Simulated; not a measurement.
**Nudged elastic band run: B₉HCN₉O**

input.yaml

```yaml
crystal:
  lattice:
    - [7.53, 0.0, 0.0]
    - [-3.765, 6.521171, 0.0]
    - [0.0, 0.0, 12.0]
  atoms:
    - { symbol: B, position: [-0.00082751, 0.00058106, 0.05690636] }
    - { symbol: "N", position: [0.22134955, 0.11160882, 0.0568321] }
    - { symbol: B, position: [-0.00088954, 0.3338201, 0.05692238] }
    - { symbol: "N", position: [0.22135422, 0.44493633, 0.05699263] }
    - { symbol: B, position: [-0.0007564, 0.6671572, 0.05672726] }
    - { symbol: "N", position: [0.22137181, 0.77828855, 0.05652585] }
    - { symbol: B, position: [0.33248968, 0.00049756, 0.05668454] }
    - { symbol: "N", position: [0.55468646, 0.11160034, 0.0565286] }
    - { symbol: B, position: [0.33234977, 0.33375611, 0.05704787] }
    - { symbol: "N", position: [0.55467372, 0.4449394, 0.05740696] }
    - { symbol: B, position: [0.33239294, 0.66715504, 0.05682708] }
    - { symbol: "N", position: [0.55468597, 0.7782687, 0.05703179] }
    - { symbol: B, position: [0.66581713, 0.00057534, 0.0568113] }
    - { symbol: "N", position: [0.88802407, 0.11160915, 0.05690137] }
    - { symbol: B, position: [0.66584226, 0.33373022, 0.05700836] }
    - { symbol: "N", position: [0.88803837, 0.44495202, 0.0567429] }
    - { symbol: B, position: [0.66579638, 0.6672254, 0.05684523] }
    - { symbol: "N", position: [0.88801245, 0.77826836, 0.05701531] }
    - { symbol: C, position: [0.73937122, 0.49527873, 0.35099404], spin: 0.12 }
    - { symbol: H, position: [0.63653034, 0.56300027, 0.33656164], spin: 0.07 }
    - { symbol: O, position: [0.90824781, 0.58849369, 0.38618584], spin: 0.15 }
magnetization:
  spin_polarized: true
basis:
  ecutwfc: 420.0
kpoints:
  mp_grid: { grid: [2, 2, 1] }
hamiltonian:
  xc: pbe
scf:
  occupations: { method: gaussian, width: 0.02 }
  lower_state_search: "off"
neb:
  images: 5
  f_tol: 0.05
  initial_path: idpp
  max_iterations: 25
  spring: { min: 2.0, max: 10.0 }
  final_atoms:
    - { symbol: B, position: [0.01479082, -0.00542908, 0.06707576] }
    - { symbol: "N", position: [0.23716627, 0.10758243, 0.06018498] }
    - { symbol: B, position: [0.01412965, 0.33064422, 0.06485214] }
    - { symbol: "N", position: [0.23723273, 0.44161942, 0.06781416] }
    - { symbol: B, position: [0.0135501, 0.66404465, 0.06443018] }
    - { symbol: "N", position: [0.23693454, 0.77415315, 0.06037156] }
    - { symbol: B, position: [0.34770575, -0.0029469, 0.06069664] }
    - { symbol: "N", position: [0.57060417, 0.10781829, 0.06054948] }
    - { symbol: B, position: [0.35019421, 0.32994956, 0.0672262] }
    - { symbol: "N", position: [0.5691836, 0.43900039, 0.07340397] }
    - { symbol: B, position: [0.34113933, 0.66040956, 0.07247134] }
    - { symbol: "N", position: [0.5660503, 0.77865947, 0.10557436] }
    - { symbol: B, position: [0.68437099, 0.00366843, 0.07253193] }
    - { symbol: "N", position: [0.90311924, 0.10752104, 0.06785806] }
    - { symbol: B, position: [0.68074293, 0.33118731, 0.06467086] }
    - { symbol: "N", position: [0.90361201, 0.44118469, 0.06481974] }
    - { symbol: B, position: [0.68850662, 0.65636992, 0.11388698] }
    - { symbol: "N", position: [0.90561087, 0.7755248, 0.07299418] }
    - { symbol: C, position: [0.70109486, 0.644851, 0.2586463] }
    - { symbol: H, position: [0.55376992, 0.7909261, 0.19337746] }
    - { symbol: O, position: [0.77522211, 0.57362442, 0.31739699] }
  order_check: true
```

Run as:

```bash
$ dft run input.yaml --threads 2 --pin off --max-ram 5120MiB --backend cpu --events-out ev --progress --plain --runs-dir out
```

Output, in part (warnings, iteration lines):

```
NEB end point (image 0): max|allowed force component| = 1.986e-2 eV/Å (the criterion of neb.relax_end_points is 1.000e-2)
NEB end point (image 6): max|allowed force component| = 2.600e-2 eV/Å (the criterion of neb.relax_end_points is 1.000e-2)
NEB iter   1: max|band force component| = 3.467e0 eV/Å  barrier→ = 2.3429 eV  barrier← = 0.8945 eV  Δτ_max = 0.2000 Å  (104 SCF iters)
NEB iter   2: max|band force component| = 2.200e0 eV/Å  barrier→ = 1.9853 eV  barrier← = 0.5368 eV  Δτ_max = 0.2000 Å  (54 SCF iters)
NEB iter   3: max|band force component| = 2.018e0 eV/Å  barrier→ = 1.8140 eV  barrier← = 0.3655 eV  Δτ_max = 0.2000 Å  (54 SCF iters)
NEB iter   4: max|band force component| = 2.534e0 eV/Å  barrier→ = 1.7276 eV  barrier← = 0.2792 eV  Δτ_max = 0.2000 Å  (54 SCF iters)
NEB iter   5: max|band force component| = 2.069e0 eV/Å  barrier→ = 1.6305 eV  barrier← = 0.1820 eV  Δτ_max = 0.2000 Å  (52 SCF iters)
NEB iter   6: max|band force component| = 7.769e-1 eV/Å  barrier→ = 1.6135 eV  barrier← = 0.1650 eV  Δτ_max = 0.1978 Å  (54 SCF iters)
NEB iter   7: max|band force component| = 1.232e0 eV/Å  barrier→ = 1.6593 eV  barrier← = 0.2109 eV  Δτ_max = 0.1016 Å  (53 SCF iters)
NEB iter   8: max|band force component| = 4.753e-1 eV/Å  barrier→ = 1.6414 eV  barrier← = 0.1929 eV  CI = image 4  Δτ_max = 0.1545 Å  (50 SCF iters)
[... lines left out ...]
NEB iter  10: max|band force component| = 2.028e-1 eV/Å  barrier→ = 1.6358 eV  barrier← = 0.1874 eV  CI = image 4  Δτ_max = 0.0300 Å  (45 SCF iters)
NEB iter  11: max|band force component| = 1.207e-1 eV/Å  barrier→ = 1.6375 eV  barrier← = 0.1891 eV  CI = image 4  Δτ_max = 0.0192 Å  (44 SCF iters)
NEB iter  12: max|band force component| = 5.955e-2 eV/Å  barrier→ = 1.6373 eV  barrier← = 0.1888 eV  CI = image 4  Δτ_max = 0.0203 Å  (41 SCF iters)
```

The forces met the threshold. Neighbouring images differ by up to 1.3 eV, so the band resolves the path poorly. By the program's own check the climbing image is of a kind that is not told: the force calls were inconclusive, a negative curvature could not be distinguished from the path's own, the only one lies far off the path, or fixed occupations may fill a level only in part (lowest curvatures found: -5.64 and 0.15 eV/Å²). Limits of this set-up: slab without dipole correction, a typed lattice constant that wasn't relaxed here.

Final band (atoms are numbered from 1 in the order of the input):

```json
{"image": "0", "path coordinate (Å)": "0.00", "energy (eV)": "0.00", "C19–H20 (Å)": "1.13", "N12–H20 (Å)": "3.91", "B17–C19 (Å)": "3.89"}
{"image": "1", "path coordinate (Å)": "1.41", "energy (eV)": "0.00", "C19–H20 (Å)": "1.13", "N12–H20 (Å)": "3.36", "B17–C19 (Å)": "3.68"}
{"image": "2", "path coordinate (Å)": "2.82", "energy (eV)": "0.03", "C19–H20 (Å)": "1.13", "N12–H20 (Å)": "2.71", "B17–C19 (Å)": "3.22"}
{"image": "3", "path coordinate (Å)": "4.24", "energy (eV)": "1.28", "C19–H20 (Å)": "1.30", "N12–H20 (Å)": "1.58", "B17–C19 (Å)": "2.00"}
{"image": "4", "path coordinate (Å)": "4.52", "energy (eV)": "1.64", "C19–H20 (Å)": "1.55", "N12–H20 (Å)": "1.26", "B17–C19 (Å)": "1.95"}
{"image": "5", "path coordinate (Å)": "4.81", "energy (eV)": "1.53", "C19–H20 (Å)": "1.81", "N12–H20 (Å)": "1.11", "B17–C19 (Å)": "1.82"}
{"image": "6", "path coordinate (Å)": "5.36", "energy (eV)": "1.45", "C19–H20 (Å)": "2.07", "N12–H20 (Å)": "1.07", "B17–C19 (Å)": "1.74"}
```

Run time: 21 min on 2 threads of Arm Neoverse V2, on a shared host, peak memory 2.2 GiB.
